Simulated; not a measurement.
Reactions of C$_{3}$H$_{10}$BN, SMILES `CCCBN`.

Isolated molecules relaxed with PBE0-D4/def2-TZVP; ΔE leaves out vibrations. CBS: MP2 limit from def2 TZ/QZ plus the TZ coupled-cluster correction, frozen cores. This one scheme is used for every species. Functionals use def2-TZVPP. def2 core potentials past Kr. For Sn outer-core shells are correlated without core-valence functions, which leaves a few kJ/mol of doubt a bond. Each species was taken in one conformer, which may not be the lowest.

```
                                         reaction  HF/CBS(def2) (kJ/mol)  ωB97X-V (kJ/mol)  PBE0-D4 (kJ/mol)  CCSD(T)/CBS(def2) (kJ/mol)
                  `CCCBN` + H–F → `NBCF` + ethane                     12                26                34                          43
                    `CCCBN` + NH₃ → `NBCCN` + CH₄                     15                17                19                          22
`CCCBN` + `N#C[SiH2]Cl` → `NB[SiH2]Cl` + `CCCC#N`                     40                36                30                          43
                              `CCCBN` → `CBN(C)C`                     46                42                42                          44
                 `CCCBN` + CH₃OH → `CCCOC` + `BN`                     43                51                57                          58
                  `CCCBN` + H–F → `NBF` + propane                   -174              -148              -142                        -140
 `CCCBN` + `[NH2][SnH3]` → `CC[NH][SnH3]` + `CBN`                     17                19                19                          19
      `CCCBN` + `N[SiH3]` → `NB[SiH2]N` + propane                     23                17                12                          17
                              `CCCBN` → `CB(C)CN`                    117               111               109                         115
                    `CCCBN` + H₂S → `CCCBS` + NH₃                     52                39                34                          36
```

Largest T1 diagnostic: 0.013, for `[NH2][SnH3]`.

Wall times of runs on species here (2 to 15 atoms): PBE0-D4/def2-TZVPP single point (24 runs), 0.15 to 5.5 s each on 2 to 4 threads; wB97X-V/def2-TZVPP single point (24 runs), 0.4 to 16 s each on 2 to 4 threads; CCSD(T)/def2-TZVPP single point (24 runs), 0.25 s to 14 min each on 2 to 4 threads, plus one NVIDIA H100 GPU for one of the runs; PBE0-D4/def2-TZVP vibrational analysis (21 runs), 1.2 s to 3.6 min each on 2 to 4 threads, plus one NVIDIA H100 GPU for one of the runs. They ran on various AMD EPYC, Arm Neoverse and Intel Xeon processors (where recorded). Some hosts and some GPUs were shared, and the program was a development build.
